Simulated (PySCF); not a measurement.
PySCF input file for C3H4ClNSi, SMILES Cl[Si@@H]1C=CN=C1, PBE/def2-TZVP. Coordinates come from a PBE0-D3(BJ)/def2-SVP optimisation. The structure was generated by enumeration; whether it is a known compound was not checked.

```python
import numpy as np
from pyscf import gto, scf, dft, lo
from pyscf.data import radii
from pyscf.prop.polarizability import rks as pol

mol = gto.M(
    atom='''
    Cl   -1.72405973   -0.83709562    0.95940373
    Si   -0.39825996   -0.28288134   -0.52708079
    C     1.36128854   -0.80137889   -0.24579045
    C     2.06355817    0.34301577   -0.14579613
    N     1.41410610    1.61625437   -0.23309916
    C     0.14804592    1.53696836   -0.40873570
    H    -0.99345303   -0.67005682   -1.83538942
    H     1.82946396   -1.78390710   -0.18180944
    H     3.14642805    0.39440148    0.00789062
    H    -0.43388260    2.46511442   -0.48779625
    ''',
    basis='def2-TZVP',
    charge=0,
    spin=0,
    max_memory=1600,
    verbose=4,
)
mf = dft.RKS(mol, xc='pbe').density_fit(auxbasis='def2-universal-jkfit')
mf.grids.level = 3
mf.conv_tol = 1e-10
mf.max_cycle = 100
mf.kernel()
mf.analyze()

# [left out here: the lines that compute and print the populations, bond orders and multipoles]
```

It prints:

```
PySCF version 2.14.0

[INPUT] verbose = 4
[INPUT] num. atoms = 10
[INPUT] num. electrons = 60
[INPUT] charge = 0
[INPUT] spin (= nelec alpha-beta = 2S) = 0
[INPUT] symmetry False subgroup None
[INPUT] Mole.unit = angstrom
[INPUT] Symbol           X                Y                Z      unit          X                Y                Z       unit  Magmom
[INPUT]  1 Cl    -1.724059730000  -0.837095620000   0.959403730000 AA   -3.258000712092  -1.581881461873   1.813010292586 Bohr   0.0
[INPUT]  2 Si    -0.398259960000  -0.282881340000  -0.527080790000 AA   -0.752602250780  -0.534568258350  -0.996038338619 Bohr   0.0
[INPUT]  3 C      1.361288540000  -0.801378890000  -0.245790450000 AA    2.572462517109  -1.514386624108  -0.464476634534 Bohr   0.0
[INPUT]  4 C      2.063558170000   0.343015770000  -0.145796130000 AA    3.899559783409   0.648205861707  -0.275514755721 Bohr   0.0
[INPUT]  5 N      1.414106100000   1.616254370000  -0.233099160000 AA    2.672273240077   3.054278106931  -0.440493572266 Bohr   0.0
[INPUT]  6 C      0.148045920000   1.536968360000  -0.408735700000 AA    0.279766242659   2.904449262522  -0.772398530332 Bohr   0.0
[INPUT]  7 H     -0.993453030000  -0.670056820000  -1.835389420000 AA   -1.877354144319  -1.266223877697  -3.468383335724 Bohr   0.0
[INPUT]  8 H      1.829463960000  -1.783907100000  -0.181809440000 AA    3.457185839162  -3.371095850667  -0.343570048461 Bohr   0.0
[INPUT]  9 H      3.146428050000   0.394401480000   0.007890620000 AA    5.945887285149   0.745310780323   0.014911110753 Bohr   0.0
[INPUT] 10 H     -0.433882600000   2.465114420000  -0.487796250000 AA   -0.819919284214   4.658391119516  -0.921801317090 Bohr   0.0

nuclear repulsion = 324.66641090902
number of shells = 86
number of NR pGTOs = 342
number of NR cGTOs = 222
basis = def2-TZVP
ecp = {}


[settings echo left out]
init E= -921.298014011177
  HOMO = -0.282601161627995  LUMO = -0.16561720859465  gap/eV = 3.18330
[...]
MO #196 energy= 4.3291445588557    occ= 0
MO #197 energy= 4.34795632989307   occ= 0
MO #198 energy= 4.44340912514961   occ= 0
MO #199 energy= 4.57300518845743   occ= 0
MO #200 energy= 4.63987644826492   occ= 0
MO #201 energy= 4.72192230458363   occ= 0
MO #202 energy= 4.72495106512476   occ= 0
MO #203 energy= 4.95588068789439   occ= 0
MO #204 energy= 4.99079159702841   occ= 0
MO #205 energy= 5.06952877171013   occ= 0
MO #206 energy= 5.15585778561377   occ= 0
MO #207 energy= 5.24403185578743   occ= 0
MO #208 energy= 5.38345890345937   occ= 0
MO #209 energy= 5.57217028755244   occ= 0
MO #210 energy= 5.59397852433516   occ= 0
MO #211 energy= 6.07337494242972   occ= 0
MO #212 energy= 6.27931887722782   occ= 0
MO #213 energy= 6.46600193062576   occ= 0
MO #214 energy= 10.5469762752197   occ= 0
MO #215 energy= 10.5789744880559   occ= 0
MO #216 energy= 10.7632179342625   occ= 0
MO #217 energy= 11.4784080578655   occ= 0
MO #218 energy= 21.8374832528974   occ= 0
MO #219 energy= 22.1797609210601   occ= 0
MO #220 energy= 22.3702891392367   occ= 0
MO #221 energy= 24.7897791755176   occ= 0
MO #222 energy= 31.8840225689792   occ= 0
 ** Mulliken pop on meta-lowdin orthogonal AOs  **
 ** Mulliken pop  **
pop of  0 Cl 1s           1.99999
pop of  0 Cl 2s           1.99963
pop of  0 Cl 3s           1.86271
pop of  0 Cl 4s           0.00130
pop of  0 Cl 5s           0.00021
pop of  0 Cl 2px          1.99988
pop of  0 Cl 2py          1.99989
pop of  0 Cl 2pz          1.99988
pop of  0 Cl 3px          1.75991
pop of  0 Cl 3py          1.89021
pop of  0 Cl 3pz          1.72248
pop of  0 Cl 4px          0.00193
pop of  0 Cl 4py          0.00162
pop of  0 Cl 4pz          0.00201
pop of  0 Cl 5px          0.00023
pop of  0 Cl 5py          0.00016
pop of  0 Cl 5pz          0.00027
pop of  0 Cl 6px          0.00011
pop of  0 Cl 6py          0.00011
pop of  0 Cl 6pz          0.00011
pop of  0 Cl 3dxy         0.00246
pop of  0 Cl 3dyz         0.00307
pop of  0 Cl 3dz^2        0.00336
pop of  0 Cl 3dxz         0.00764
pop of  0 Cl 3dx2-y2      0.00250
pop of  0 Cl 4dxy         0.00020
pop of  0 Cl 4dyz         0.00026
pop of  0 Cl 4dz^2        0.00025
pop of  0 Cl 4dxz         0.00038
pop of  0 Cl 4dx2-y2      0.00019
pop of  0 Cl 4f-3         0.00010
pop of  0 Cl 4f-2         0.00033
pop of  0 Cl 4f-1         0.00013
pop of  0 Cl 4f+0         0.00016
pop of  0 Cl 4f+1         0.00047
pop of  0 Cl 4f+2         0.00033
pop of  0 Cl 4f+3         0.00009
pop of  1 Si 1s           1.99998
pop of  1 Si 2s           1.99957
pop of  1 Si 3s           1.05270
pop of  1 Si 4s           0.00611
pop of  1 Si 5s           0.00032
pop of  1 Si 2px          1.99978
pop of  1 Si 2py          1.99979
pop of  1 Si 2pz          1.99978
pop of  1 Si 3px          0.67668
pop of  1 Si 3py          0.73785
pop of  1 Si 3pz          0.72917
pop of  1 Si 4px          0.01046
pop of  1 Si 4py          0.00760
pop of  1 Si 4pz          0.01109
pop of  1 Si 5px          0.00116
pop of  1 Si 5py          0.00096
pop of  1 Si 5pz          0.00043
pop of  1 Si 6px          0.00012
pop of  1 Si 6py          0.00011
pop of  1 Si 6pz          0.00006
pop of  1 Si 3dxy         0.00551
pop of  1 Si 3dyz         0.00785
pop of  1 Si 3dz^2        0.00944
pop of  1 Si 3dxz         0.00911
pop of  1 Si 3dx2-y2      0.00733
pop of  1 Si 4dxy         0.00204
pop of  1 Si 4dyz         0.00092
pop of  1 Si 4dz^2        0.00189
pop of  1 Si 4dxz         0.00254
pop of  1 Si 4dx2-y2      0.00242
pop of  1 Si 4f-3         0.00077
pop of  1 Si 4f-2         0.00054
pop of  1 Si 4f-1         0.00042
pop of  1 Si 4f+0         0.00055
pop of  1 Si 4f+1         0.00131
pop of  1 Si 4f+2         0.00057
pop of  1 Si 4f+3         0.00057
pop of  2 C 1s            1.99985
pop of  2 C 2s            1.07082
pop of  2 C 3s            0.00288
pop of  2 C 4s            0.00161
pop of  2 C 5s            0.00017
pop of  2 C 2px           1.16472
pop of  2 C 2py           1.10499
pop of  2 C 2pz           1.02560
pop of  2 C 3px           0.00329
pop of  2 C 3py           0.00294
pop of  2 C 3pz           0.00432
pop of  2 C 4px           0.00101
pop of  2 C 4py           0.00104
pop of  2 C 4pz           0.00035
pop of  2 C 3dxy          0.00123
pop of  2 C 3dyz          0.00088
pop of  2 C 3dz^2         0.00233
pop of  2 C 3dxz          0.00051
pop of  2 C 3dx2-y2       0.00132
pop of  2 C 4dxy          0.00038
pop of  2 C 4dyz          0.00010
pop of  2 C 4dz^2         0.00028
pop of  2 C 4dxz          0.00035
pop of  2 C 4dx2-y2       0.00040
pop of  2 C 4f-3          0.00019
pop of  2 C 4f-2          0.00010
pop of  2 C 4f-1          0.00061
pop of  2 C 4f+0          0.00035
pop of  2 C 4f+1          0.00046
pop of  2 C 4f+2          0.00009
pop of  2 C 4f+3          0.00094
pop of  3 C 1s            1.99986
pop of  3 C 2s            0.99941
pop of  3 C 3s            0.00426
pop of  3 C 4s            0.00086
pop of  3 C 5s            0.00013
pop of  3 C 2px           1.08023
pop of  3 C 2py           0.93459
pop of  3 C 2pz           0.95421
pop of  3 C 3px           0.00349
pop of  3 C 3py           0.00994
pop of  3 C 3pz           0.00099
pop of  3 C 4px           0.00075
pop of  3 C 4py           0.00079
pop of  3 C 4pz           0.00031
pop of  3 C 3dxy          0.00240
pop of  3 C 3dyz          0.00132
pop of  3 C 3dz^2         0.00178
pop of  3 C 3dxz          0.00120
pop of  3 C 3dx2-y2       0.00175
pop of  3 C 4dxy          0.00012
pop of  3 C 4dyz          0.00002
pop of  3 C 4dz^2         0.00018
pop of  3 C 4dxz          0.00011
pop of  3 C 4dx2-y2       0.00075
pop of  3 C 4f-3          0.00009
pop of  3 C 4f-2          0.00002
pop of  3 C 4f-1          0.00041
pop of  3 C 4f+0          0.00033
pop of  3 C 4f+1          0.00059
pop of  3 C 4f+2          0.00007
pop of  3 C 4f+3          0.00087
pop of  4 N 1s            1.99989
pop of  4 N 2s            1.42076
pop of  4 N 3s            0.00983
pop of  4 N 4s            0.00033
pop of  4 N 5s            0.00003
pop of  4 N 2px           1.24657
pop of  4 N 2py           1.41939
pop of  4 N 2pz           1.07691
pop of  4 N 3px           0.00635
pop of  4 N 3py           0.00781
pop of  4 N 3pz           0.00083
pop of  4 N 4px           0.00042
pop of  4 N 4py           0.00044
pop of  4 N 4pz           0.00010
pop of  4 N 3dxy          0.00169
pop of  4 N 3dyz          0.00172
pop of  4 N 3dz^2         0.00324
pop of  4 N 3dxz          0.00149
pop of  4 N 3dx2-y2       0.00361
pop of  4 N 4dxy          0.00012
pop of  4 N 4dyz          0.00008
pop of  4 N 4dz^2         0.00032
pop of  4 N 4dxz          0.00007
pop of  4 N 4dx2-y2       0.00016
pop of  4 N 4f-3          0.00010
pop of  4 N 4f-2          0.00003
pop of  4 N 4f-1          0.00014
pop of  4 N 4f+0          0.00012
pop of  4 N 4f+1          0.00021
pop of  4 N 4f+2          0.00006
pop of  4 N 4f+3          0.00065
pop of  5 C 1s            1.99986
pop of  5 C 2s            1.08757
pop of  5 C 3s            0.00480
pop of  5 C 4s            0.00151
pop of  5 C 5s            0.00020
pop of  5 C 2px           0.99905
pop of  5 C 2py           1.17114
pop of  5 C 2pz           0.89171
pop of  5 C 3px           0.00779
pop of  5 C 3py           0.00400
pop of  5 C 3pz           0.00311
pop of  5 C 4px           0.00212
pop of  5 C 4py           0.00095
pop of  5 C 4pz           0.00036
pop of  5 C 3dxy          0.00289
pop of  5 C 3dyz          0.00069
pop of  5 C 3dz^2         0.00202
pop of  5 C 3dxz          0.00165
pop of  5 C 3dx2-y2       0.00251
pop of  5 C 4dxy          0.00052
pop of  5 C 4dyz          0.00032
pop of  5 C 4dz^2         0.00028
pop of  5 C 4dxz          0.00016
pop of  5 C 4dx2-y2       0.00035
pop of  5 C 4f-3          0.00012
pop of  5 C 4f-2          0.00011
pop of  5 C 4f-1          0.00058
pop of  5 C 4f+0          0.00034
pop of  5 C 4f+1          0.00055
pop of  5 C 4f+2          0.00007
pop of  5 C 4f+3          0.00090
pop of  6 H 1s            1.06068
pop of  6 H 2s            0.00429
pop of  6 H 3s            0.00092
pop of  6 H 2px           0.00080
pop of  6 H 2py           0.00043
pop of  6 H 2pz           0.00268
pop of  7 H 1s            0.84710
pop of  7 H 2s            0.00471
pop of  7 H 3s            0.00286
pop of  7 H 2px           0.00022
pop of  7 H 2py           0.00055
pop of  7 H 2pz           0.00019
pop of  8 H 1s            0.85821
pop of  8 H 2s            0.00586
pop of  8 H 3s            0.00307
pop of  8 H 2px           0.00078
pop of  8 H 2py           0.00017
pop of  8 H 2pz           0.00015
pop of  9 H 1s            0.85718
pop of  9 H 2s            0.00521
pop of  9 H 3s            0.00311
pop of  9 H 2px           0.00024
pop of  9 H 2py           0.00076
pop of  9 H 2pz           0.00013
 [note: PySCF takes these on meta-Lowdin orbitals]
 ** Mulliken atomic charges  **
charge of    0Cl =     -0.26455
charge of    1Si =      0.71249
charge of    2C =     -0.39408
charge of    3C =     -0.00184
charge of    4N =     -0.20346
charge of    5C =     -0.18824
charge of    6H =     -0.06979
charge of    7H =      0.14437
charge of    8H =      0.13176
charge of    9H =      0.13336
Dipole moment(X, Y, Z, Debye):  0.21350, -0.76675, -0.83701
Mulliken charges [-0.2164  0.354  -0.2137 -0.0466 -0.1203 -0.1248 -0.0099  0.1286  0.1175
  0.1317] spin [0. 0. 0. 0. 0. 0. 0. 0. 0. 0.]
lowdin charges [ 0.2393  0.0017 -0.2578 -0.2117  0.1325 -0.2921 -0.0155  0.1401  0.1366
  0.127 ] spin [0. 0. 0. 0. 0. 0. 0. 0. 0. 0.]
meta_lowdin charges [-0.2646  0.7125 -0.3941 -0.0018 -0.2035 -0.1882 -0.0698  0.1444  0.1318
  0.1334] spin [0. 0. 0. 0. 0. 0. 0. 0. 0. 0.]
IAO charges [-0.2829  0.8539 -0.4758 -0.0211 -0.2348 -0.2406 -0.0987  0.1745  0.1624
  0.1629] spin [0. 0. 0. 0. 0. 0. 0. 0. 0. 0.]
bond order Cl1-Si2: Mayer 1.175, Wiberg (Lowdin) 1.819
bond order Si2-C3: Mayer 0.984, Wiberg (Lowdin) 1.103
bond order Si2-C4: Mayer 0.116, Wiberg (Lowdin) 0.339
bond order C3-C4: Mayer 1.814, Wiberg (Lowdin) 2.009
bond order Si2-N5: Mayer 0.085, Wiberg (Lowdin) 0.258
bond order C3-N5: Mayer 0.001, Wiberg (Lowdin) 0.182
bond order C4-N5: Mayer 1.105, Wiberg (Lowdin) 1.373
bond order Si2-C6: Mayer 0.944, Wiberg (Lowdin) 1.040
bond order C3-C6: Mayer 0.078, Wiberg (Lowdin) 0.205
bond order C4-C6: Mayer 0.021, Wiberg (Lowdin) 0.309
bond order N5-C6: Mayer 1.873, Wiberg (Lowdin) 2.233
bond order Si2-H7: Mayer 0.905, Wiberg (Lowdin) 0.892
bond order C3-H8: Mayer 0.928, Wiberg (Lowdin) 0.854
bond order C4-H8: Mayer 0.010, Wiberg (Lowdin) 0.115
bond order C3-H9: Mayer -0.007, Wiberg (Lowdin) 0.103
bond order C4-H9: Mayer 0.953, Wiberg (Lowdin) 0.851
bond order C6-H10: Mayer 0.923, Wiberg (Lowdin) 0.882
dipole / D [ 0.2135 -0.7668 -0.837 ] traceless quadrupole (Buckingham) / D A [[ 1.5934 -7.6514  1.9879]
 [-7.6514 -0.8319  0.2808]
 [ 1.9879  0.2808 -0.7615]]
ESP charges [-0.137   0.2792 -0.3526  0.2104 -0.4284  0.1351 -0.0325  0.1647  0.082
  0.0789]
Isotropic polarizability 75.4823156669
Polarizability anisotropy 28.2624489224
 [note: in bohr^3; PySCF takes this from the diagonal elements only, so it depends on the orientation. The off-diagonal elements (xy 7.93, xz -2.59, yz -2.48) make the rotation-invariant anisotropy larger]
```

The run converged.
